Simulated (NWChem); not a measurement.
System: AlH5SO; SMILES of its parts S.[AlH2][OH]

```xyz
8

Al     0.7468    -0.8839    -0.0310
H      1.1405    -1.1441    -1.5550
H      1.8306    -0.7947     1.1315
O     -0.8674    -1.2807     0.4738
H     -1.4498    -1.8317    -0.0520
S      0.1295     1.6723    -0.0551
H     -1.0699     1.1806     0.3403
H      0.5330     1.8950     1.2153
```
Atoms are numbered in this order, from 1.

Program: NWChem. Pople sets run with spherical d functions. STO-3G and 3-21G are far too small for this property and stand as cheap habits. All runs use the structure optimised with PBE0/def2-SVP. GIAO values for the isolated, static molecule; σ is the absolute isotropic shielding, δ = σ(reference) − σ with the isolated reference molecule computed at the same levels (1H: tetramethylsilane, 17O: water).

For level Hartree-Fock/STO-3G:

| Item | Result |
|---|---|
| δ H3 (ppm) | 1.65 |
| δ O4 (ppm) | -47.9 |
| δ H5 (ppm) | -3.38 |
| σ S6 (ppm) | 872.4 |
| δ H7 (ppm) | 1.08 |
| δ H8 (ppm) | 0.58 |

### Question
What are these values for level B3LYP/6-31G*?

### Answer
| Item | Result |
|---|---|
| δ H3 (ppm) | 4.95 |
| δ O4 (ppm) | 47.0 |
| δ H5 (ppm) | 0.84 |
| σ S6 (ppm) | 628.2 |
| δ H7 (ppm) | 2.53 |
| δ H8 (ppm) | 2.21 |
